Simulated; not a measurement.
Results of a calculation; reference values are marked as such.
Species: Co IV. Configuration: [Ne] 3s2 3p5 3d6 4f1 (not the ground configuration).

Code: a radial shooting solver on a logarithmic mesh with Libxc functionals. Model: non-relativistic Kohn-Sham, r2SCAN, spin-polarised, spherical densities, point nucleus; open shells are filled with parallel spins first; meta-GGA in the generalised Kohn-Sham scheme.

Energy parts (hartree):
part                       energy
total                 -1376.93202
kinetic                1375.99516
electron-nucleus      -3234.85479
Hartree                 539.47163
exchange-correlation    -57.54402

Orbitals (lengths in bohr, moments of r in powers of bohr; <r^-3> diverges for s and p1/2):
orbital,occ.,eigenvalue (hartree),<r^2>,<r^-3>
1s up,1,-279.3322,0.004344,-
1s down,1,-279.3043,0.004343,-
2s up,1,-34.96336,0.07879,-
2s down,1,-34.82913,0.07834,-
2p up,3,-30.58244,0.06283,528.0
2p down,3,-30.46317,0.06243,530.0
3s up,1,-5.91016,0.6713,-
3s down,1,-5.57521,0.6862,-
3p up,3,-4.56089,0.7282,70.50
3p down,2,-4.22925,0.7516,67.95
3d up,5,-2.32495,0.9102,7.545
3d down,1,-2.01030,1.000,7.176
4f up,1,-0.42657,21.14,0.03085

The highest occupied level is 4f up at -11.608 eV. The spin density at the nucleus is -0.277 e/bohr^3 (1s -0.778, 2s -2.282, 3s 2.783), a Fermi contact field of -14.5 T. The density falls to 0.001 e/bohr^3 at r = 4.49 bohr. Virial ratio -V/T = 2.00068. Spin moment in Bohr magnetons: 6. The electron density at the nucleus is 1.337e+04 e/bohr^3. Summed over all electrons, <r^2> = 32.27 bohr^2, which gives a Langevin (diamagnetic) susceptibility term of -25.6 x 10^-6 cm^3/mol.

The calculation behind this took 0.18 s on one thread of Intel Xeon Platinum 8488C. The host was shared with other jobs.
